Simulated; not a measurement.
Bh, 107 electrons, occupied as [Rn] 5f14 6d5 7s2. Calculated with a radial shooting solver on a logarithmic mesh with Libxc functionals: scalar-relativistic Kohn-Sham, LDA (Slater exchange, Perdew-Wang correlation), spin-unpolarised, spherical densities, point nucleus; hard spherical wall at 7 bohr.

Unscreened Slater integrals over Kohn-Sham orbitals (hartree). Empty in this configuration: 7p.

\begin{tabular}{lr}
integral & value \\ \hline
F0(6d,6d) & 0.41640 \\
F2(6d,6d) & 0.21388 \\
F4(6d,6d) & 0.14008 \\
F0(6d,7s) & 0.35350 \\
G2(6d,7s) & 0.13782 \\
F0(6d,5f) & 0.53505 \\
F2(6d,5f) & 0.14628 \\
F4(6d,5f) & 0.071037 \\
G1(6d,5f) & 0.055700 \\
G3(6d,5f) & 0.046732 \\
G5(6d,5f) & 0.036705 \\
F0(6d,6p) & 0.49949 \\
F2(6d,6p) & 0.22780 \\
G1(6d,6p) & 0.24482 \\
G3(6d,6p) & 0.15262 \\
F0(6d,7p) & 0.28090 \\
F2(6d,7p) & 0.10802 \\
G1(6d,7p) & 0.071869 \\
G3(6d,7p) & 0.052141 \\
F0(7s,7s) & 0.32009 \\
F0(7s,5f) & 0.40892 \\
G3(7s,5f) & 0.016745 \\
F0(7s,6p) & 0.39200 \\
G1(7s,6p) & 0.042361 \\
F0(7s,7p) & 0.26750 \\
G1(7s,7p) & 0.14545 \\
F0(5f,5f) & 1.0894 \\
F2(5f,5f) & 0.54975 \\
F4(5f,5f) & 0.36375 \\
F6(5f,5f) & 0.26914 \\
F0(5f,6p) & 0.78959 \\
F2(5f,6p) & 0.32401 \\
G2(5f,6p) & 0.17319 \\
G4(5f,6p) & 0.13403 \\
F0(5f,7p) & 0.30493 \\
F2(5f,7p) & 0.038511 \\
G2(5f,7p) & 0.0088857 \\
G4(5f,7p) & 0.0079195 \\
F0(6p,6p) & 0.67598 \\
F2(6p,6p) & 0.36951 \\
F0(6p,7p) & 0.29681 \\
F2(6p,7p) & 0.065096 \\
G0(6p,7p) & 0.010339 \\
G2(6p,7p) & 0.014173 \\
F0(7p,7p) & 0.24083 \\
F2(7p,7p) & 0.13857 \\
\end{tabular}

Derived for the open shells (J is the average intra-shell exchange parameter used in DFT+U). 6d: Racah B = F2/49 - 5 F4/441 = 0.002777 hartree, C = 35 F4/441 = 0.01112 hartree, C/B = 4.00, F4/F2 = 0.655, J = (F2 + F4)/14 = 0.02528 hartree.

Time and hardware: the run behind this needed 0.28 s of wall time on one thread (processor not recorded).
